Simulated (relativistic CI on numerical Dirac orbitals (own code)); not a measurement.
## Inner-shell lines of Dy35+

These numbers are calculated, not measured: Dirac-Coulomb-Breit CI, orbitals from a KLI potential per configuration, model QED (radiative potential, 1s self-energy scaled to tabulated hydrogen-like ionisation energies), valence Slater integrals scaled by 0.85 (own radial code, finite nucleus).

CI space (outside the closed core [Ne] 3s2 3d10): 3p6 4s2 4p, 3p5 4s2 4p 4d, 3p5 4s2 4p 5s, 3p5 4s2 4p 5d, 3p6 4s 4p2, 3p5 4s 4p2 5s. Levels of other configurations are missing.

The table holds the strongest lines. The upper levels have an inner-shell vacancy. Auger decay, open to those above the ionisation limit, is not computed, and radiative decays to configurations outside the model are missing too. Absolute energies can be off by a few tenths of a per cent, and at this charge the scaling can make term splittings too narrow, so close lines can change order. LS names give the leading component, which can be well under half, for lower levels too. Brackets number the levels in order of energy.

```csv
λ (Å),Upper,Lower,A (s⁻¹),gA (s⁻¹)
7.20112,3p5 4s2 4p 4d 2D_5/2 [39],3p6 4s2 4p 2P°_3/2 [2],1.68e+13,1.01e+14
7.18656,3p5 4s2 4p 4d 2P_3/2 [41],3p6 4s2 4p 2P°_3/2 [2],2.62e+13,1.05e+14
7.18091,3p5 4s2 4p 4d 2D_3/2 [22],3p6 4s2 4p 2P°_1/2 [1],4.13e+13,1.65e+14
7.18062,3p5 4s2 4p 4d 2P_1/2 [23],3p6 4s2 4p 2P°_1/2 [1],5.25e+13,1.05e+14
7.17811,3p5 4s2 4p 4d 2D_5/2 [43],3p6 4s2 4p 2P°_3/2 [2],2.73e+13,1.64e+14
7.17686,3p5 4s2 4p 4d 2P_1/2 [44],3p6 4s2 4p 2P°_3/2 [2],3.01e+13,6.02e+13
7.14709,3p5 4s2 4p 4d 2D_3/2 [47],3p6 4s2 4p 2P°_3/2 [2],1.55e+13,6.20e+13
7.14597,3p5 4s2 4p 4d 2S_1/2 [48],3p6 4s2 4p 2P°_3/2 [2],2.07e+13,4.14e+13
6.57388,3p5 4s2 4p 4d 2D_3/2 [54],3p6 4s2 4p 2P°_1/2 [1],2.29e+13,9.14e+13
6.57006,3p5 4s2 4p 4d 2P_3/2 [62],3p6 4s2 4p 2P°_3/2 [2],1.07e+13,4.26e+13
6.55713,3p5 4s2 4p 4d 4D_3/2 [65],3p6 4s2 4p 2P°_3/2 [2],1.16e+13,4.63e+13
6.55437,3p5 4s2 4p 4d 2D_5/2 [66],3p6 4s2 4p 2P°_3/2 [2],1.82e+13,1.09e+14
6.55429,3p5 4s2 4p 4d 4P_1/2 [67],3p6 4s2 4p 2P°_3/2 [2],2.33e+13,4.66e+13
6.54633,3p5 4s2 4p 4d 2P_1/2 [55],3p6 4s2 4p 2P°_1/2 [1],2.41e+13,4.81e+13
5.51026,3p5 4s2 4p 5d 2P_1/2 [111],3p6 4s2 4p 2P°_1/2 [1],2.81e+13,5.61e+13
5.51018,3p5 4s2 4p 5d 2D_3/2 [112],3p6 4s2 4p 2P°_1/2 [1],1.96e+13,7.84e+13
5.5084,3p5 4s2 4p 5d 2P_3/2 [155],3p6 4s2 4p 2P°_3/2 [2],2.38e+13,9.53e+13
5.50814,3p5 4s2 4p 5d 2D_5/2 [157],3p6 4s2 4p 2P°_3/2 [2],2.00e+13,1.20e+14
5.50564,3p5 4s2 4p 5d 2S_1/2 [158],3p6 4s2 4p 2P°_3/2 [2],2.84e+13,5.69e+13
5.12276,3p5 4s2 4p 5d 2D_5/2 [216],3p6 4s2 4p 2P°_3/2 [2],1.24e+13,7.42e+13
```

Time and hardware: the calculation behind this needed 0.72 s of wall time on one thread (processor not recorded).
